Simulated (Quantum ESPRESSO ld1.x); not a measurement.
The numbers below are computed, except where a source is named.
The run below uses ld1.x (Quantum ESPRESSO 7.5).

```
 &input
    zed=87.0,
    iswitch=1,
    rel=0,
    dft='SLA-VWN',
    config='[Xe] 4f14 5d4 6s0 6p0',
    prefix='ld1',
    max_out_wfc=37,
    file_charge='ld1.rho',
 /
```

Command: `OMP_NUM_THREADS=1 ld1.x < ld1.in > ld1.out`

Output (excerpt):

```
     Program LD1 v.7.5 starts

     --------------------------- All-electron run ----------------------------

     atomic number is 87.00
     dft =SLA-VWN   lsd =0 sic =0 latt =0  beta=0.20 tr2=1.0E-14
     Exchange-correlation= SLA-VWN
                           (   1   2   0   0   0   0   0)
     mesh =2009 r(mesh) =  99.29467 a.u. xmin = -7.00 dx = 0.00800
     1 Ry =  13.60569312 eV

     n l     nl                  e(Ry)          e(Ha)          e(eV)
     1 0     1S 1( 2.00)     -6587.5434     -3293.7717    -89628.0940
     2 0     2S 1( 2.00)     -1144.3915      -572.1957    -15570.2393
     2 1     2P 1( 6.00)     -1105.7928      -552.8964    -15045.0779
     3 0     3S 1( 2.00)      -296.5209      -148.2604     -4034.3723
     3 1     3P 1( 6.00)      -277.8363      -138.9181     -3780.1554
     4 0     4S 1( 2.00)       -85.9559       -42.9780     -1169.4900
     4 1     4P 1( 6.00)       -77.5284       -38.7642     -1054.8271
     3 2     3D 1(10.00)      -242.8552      -121.4276     -3304.2137
     5 0     5S 1( 2.00)       -31.9154       -15.9577      -434.2315
     5 1     5P 1( 6.00)       -28.6635       -14.3317      -389.9864
     4 2     4D 1(10.00)       -61.8573       -30.9286      -841.6108
     4 3     4F 1(14.00)       -40.3222       -20.1611      -548.6117
     5 2     5D 1( 4.00)       -22.9386       -11.4693      -312.0955
     6 0     6S 1( 0.00)       -16.2492        -8.1246      -221.0812
     6 1     6P 1( 0.00)       -14.8880        -7.4440      -202.5622

     final scf error:  2.5E-15 reached in  19 iterations

     Etot =  -44797.447638 Ry,  -22398.723819 Ha, -609500.325260 eV

     Ekin =   44785.111337 Ry,   22392.555668 Ha,  609332.481326 eV
     Encl = -104936.887626 Ry,  -52468.443813 Ha,-1427739.090320 eV
     Eh   =   16110.383671 Ry,    8055.191836 Ha,  219192.936323 eV
     Exc  =    -756.055020 Ry,    -378.027510 Ha,  -10286.652590 eV

     normalization and overlap integrals

     s(1S/1S) =  1.000000  <r> =   0.0174  <r2> =    0.0004  r(max) =   0.0116
     s(2S/2S) =  1.000000  <r> =   0.0730  <r2> =    0.0062  r(max) =   0.0627
     s(2P/2P) =  1.000000  <r> =   0.0616  <r2> =    0.0046  r(max) =   0.0485
     s(3S/3S) =  1.000000  <r> =   0.1825  <r2> =    0.0379  r(max) =   0.1703
     s(3P/3P) =  1.000000  <r> =   0.1733  <r2> =    0.0347  r(max) =   0.1598
     s(4S/4S) =  1.000000  <r> =   0.3935  <r2> =    0.1741  r(max) =   0.3731
     s(4P/4P) =  1.000000  <r> =   0.3940  <r2> =    0.1758  r(max) =   0.3701
     s(3D/3D) =  1.000000  <r> =   0.1506  <r2> =    0.0264  r(max) =   0.1247
     s(5S/5S) =  1.000000  <r> =   0.8041  <r2> =    0.7194  r(max) =   0.7727
     s(5P/5P) =  1.000000  <r> =   0.8351  <r2> =    0.7783  r(max) =   0.7978
     s(4D/4D) =  1.000000  <r> =   0.3929  <r2> =    0.1773  r(max) =   0.3585
     s(4F/4F) =  1.000000  <r> =   0.3858  <r2> =    0.1745  r(max) =   0.3079
     s(5D/5D) =  1.000000  <r> =   0.9097  <r2> =    0.9292  r(max) =   0.8574
     s(6S/6S) =  1.000000  <r> =   1.4500  <r2> =    2.3291  r(max) =   1.4537
     s(6P/6P) =  1.000000  <r> =   1.5195  <r2> =    2.5634  r(max) =   1.5251

     ------------------------ End of All-electron run ------------------------
```

Run on one thread of a shared host, so times are rough (Intel(R) Xeon(R) Processor @ 2.60GHz): 0.4 s of CPU time, 1 s wall, 19 iterations on 2009 mesh points.
